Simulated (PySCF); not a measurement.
PySCF (NMR shieldings with GIAOs, density fitting), isolated neutral molecules in closed-shell states, PBE0-D3(BJ)/def2-SVP geometries kept fixed through all settings. All basis functions are spherical. Starting from PBE0/pcSseg-2, one thing was changed at a time: the basis to 6-31G, the basis to def2-TZVP, the basis to STO-3G.

Changes against PBE0/pcSseg-2 in 6 molecules:

```csv
molecule,changed to,mean 1H shielding (ppm),mean 13C shielding (ppm),HOMO energy (eV)
F[Si@@H](Cl)[C@@H]1C[SiH2]1,6-31G,+1.39,+14.0,-0.19
F[Si@@H](Cl)[C@@H]1C[SiH2]1,def2-TZVP,+0.13,+2.2,+0.05
F[Si@@H](Cl)[C@@H]1C[SiH2]1,STO-3G,+2.35,+44.5,+2.33
C=N/C=C\[SiH2]F,6-31G,+1.12,+29.2,+0.06
C=N/C=C\[SiH2]F,def2-TZVP,+0.16,+7.6,+0.03
C=N/C=C\[SiH2]F,STO-3G,+2.51,+86.5,+2.88
[H]/N=C\C(=C)[SiH2]F,6-31G,+0.97,+31.3,+0.46
[H]/N=C\C(=C)[SiH2]F,def2-TZVP,+0.18,+7.5,+0.02
[H]/N=C\C(=C)[SiH2]F,STO-3G,+2.04,+93.0,+2.92
N[SiH2]C#CCF,6-31G,+1.67,+24.7,+0.46
N[SiH2]C#CCF,def2-TZVP,+0.26,+5.5,+0.04
N[SiH2]C#CCF,STO-3G,+3.61,+76.3,+3.68
BSB(C)P,6-31G,+1.07,+14.2,+0.10
BSB(C)P,def2-TZVP,+0.19,+3.5,+0.03
BSB(C)P,STO-3G,+1.99,+52.1,+2.94
O=COC[SiH3],6-31G,+1.29,+25.5,+0.16
O=COC[SiH3],def2-TZVP,+0.13,+5.3,+0.03
O=COC[SiH3],STO-3G,+3.09,+86.6,+3.47
```

For `O[Si@H]1CCO1` the PBE0/pcSseg-2 run gave mean 1H shielding 27.93 ppm, mean 13C shielding 138.7 ppm, HOMO energy -8.02 eV. The changed runs lost their labels:

```tsv
run	mean 1H shielding (ppm)	mean 13C shielding (ppm)	HOMO energy (eV)
A	28.20	142.7	-7.98
B	31.30	193.6	-3.76
C	29.11	155.6	-7.84
```

Which run belongs to which change?

A: def2-TZVP; B: STO-3G; C: 6-31G.

```csv
run,"change of mean 1H shielding (ppm), here / mean of the others","change of mean 13C shielding (ppm), here / mean of the others","change of HOMO energy (eV), here / mean of the others",next best match
A,+0.27 / +0.18,+4.0 / +5.3,+0.04 / +0.03,6-31G
B,+3.37 / +2.60,+54.9 / +73.2,+4.26 / +3.04,6-31G
C,+1.18 / +1.25,+16.9 / +23.1,+0.18 / +0.18,def2-TZVP
```

Each run is given to the change whose mean effect on the other molecules lies nearest, every quantity measured in units of its scatter between molecules.

Would one quantity have been enough? Give each run to the change with the nearest mean effect on that quantity alone.

mean 1H shielding: 3 of 3 runs rightly; mean 13C shielding: 3 of 3 runs rightly; HOMO energy: 3 of 3 runs rightly.

Only sets that this rule tells apart clearly are shown.

Wall time of the runs with 11 to 12 atoms in the input: PBE0/STO-3G NMR shielding (7 runs), 2.1 to 4.2 s each; PBE0/6-31G NMR shielding (7 runs), 4.2 to 8.6 s each; PBE0/def2-TZVP NMR shielding (7 runs), 17 to 36 s each; PBE0/pcSseg-2 NMR shielding (7 runs), 26 to 63 s each. They ran on one thread of various Arm Neoverse and Intel Xeon processors. The times give a sense of scale, and aren't a controlled comparison. The hosts were shared with other jobs.
